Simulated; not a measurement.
Reactions of CH$_{7}$Al$_{2}$B (`C[BH][AlH][AlH2]`).

Computed with an electronic-structure code on PBE0-D4/def2-TZVP structures; ΔE is electronic, products minus reactants. CCSD(T)/CBS adds triple-zeta CCSD(T) − MP2 to the extrapolated MP2 energy (def2 sets, frozen cores). This one scheme is used for every species. For Se outer-core shells are correlated without core-valence functions, which leaves a few kJ/mol of doubt a bond. Scalar relativity is left out up to krypton. Each species was taken in one conformer, which may not be the lowest.

Problem. Order these by ΔE at CCSD(T)/CBS, lowest first. (An estimate is asked.)
A. `C[BH][AlH][AlH2]` + `C[SiH2]N` → `[NH2][AlH][AlH2]` + `CB[SiH2]C`
B. `C[BH][AlH][AlH2]` + `C[SiH3]` → `C[BH][AlH][SiH2]C` + `[AlH3]`
C. `C[BH][AlH][AlH2]` + `N[Si]1(Cl)CO1` → `[AlH2][NH][Si]1(Cl)CO1` + `C[BH][AlH2]`
D. `C[BH][AlH][AlH2]` + `C[SeH]` → `C[Se][AlH2]` + `C[BH][AlH2]`
E. `C[BH][AlH][AlH2]` + H₂Se → `[AlH2][AlH][SeH]` + `BC`

Solution. E (-1.70 eV), D (-1.22 eV), C (-1.03 eV), A (-0.62 eV), B (+0.09 eV).

Largest T1 diagnostic: 0.013, for `C[BH][AlH][AlH2]`.

Wall times of runs on species here: PBE0-D4/def2-TZVP vibrational analysis (11 runs), 4.5 s to 5.3 min each. They ran on 2 to 4 threads of various AMD EPYC, Arm Neoverse and Intel Xeon processors (where recorded). Some shared hosts; development build.
